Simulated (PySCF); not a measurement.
Isomers of C3H11NSi, mass 89.066 u with the commonest isotopes. Method: PySCF 2.14.0, PBE0-D3(BJ)/def2-SVP geometry optimisation, gas phase. One conformer each, none proved a minimum here; rigid rotors.

Task: Order these by rotational constant C, largest first.
A. `[CH3:1][SiH2:2][N:3]([CH3:4])[CH3:5]` with C1–Si2–N3–C4 -46°
B. SiH3(NHiPr), `CC(C)N[SiH3]`
C. `CCN[SiH2]C` (SiH2Me(NHEt))

Result: B (2072 MHz), A (2013 MHz), C (1617 MHz).

Task: Order these by dipole moment, largest first.
A. SiH3(NHiPr) (`[H][Si]([H])([H])NC(C)C`)
B. `[CH3:1][SiH2:2][N:3]([CH3:4])[CH3:5]` with C1–Si2–N3–C4 -46°
C. SiH2Me(NHEt) (`[H][Si]([H])(C)NCC`)

Result: A (1.34 D), C (1.14 D), B (0.81 D).

Task: Order these by rotational constant B, largest first.
A. `[H][Si]([H])([H])NC(C)C` (SiH3(NHiPr))
B. SiH2Me(NHEt), `[H][Si]([H])(C)NCC`
C. `[CH3:1][SiH2:2][N:3]([CH3:4])[CH3:5]` with C1–Si2–N3–C4 -46°

Result: C (2576 MHz), A (2400 MHz), B (1673 MHz).

```json
{"SMILES": "[H][Si]([H])(C)NCC", "point group": "C1", "Ia (u·Å²)": "47.18", "Ib (u·Å²)": "302.09", "Ic (u·Å²)": "312.57", "κ": "-0.99", "μa (D)": "0.28", "μb (D)": "0.88", "μc (D)": "0.66"}
{"SMILES": "[H][Si]([H])([H])NC(C)C", "point group": "C1", "Ia (u·Å²)": "82.16", "Ib (u·Å²)": "210.55", "Ic (u·Å²)": "243.88", "κ": "-0.84", "μa (D)": "1.17", "μb (D)": "0.53", "μc (D)": "0.38"}
{"SMILES": "C[SiH2]N(C)C", "point group": "C1", "Ia (u·Å²)": "80.98", "Ib (u·Å²)": "196.16", "Ic (u·Å²)": "251.04", "κ": "-0.73", "μa (D)": "0.26", "μb (D)": "0.74", "μc (D)": "0.20"}
```

Cost: 3 timed runs behind this (PBE0-D3(BJ)/def2-SVP geometry optimisation; inputs of 16 atoms) took 46 to 59 s of wall time each, on one thread of Arm Neoverse V1. The hosts were shared with other jobs, which can slow a run.
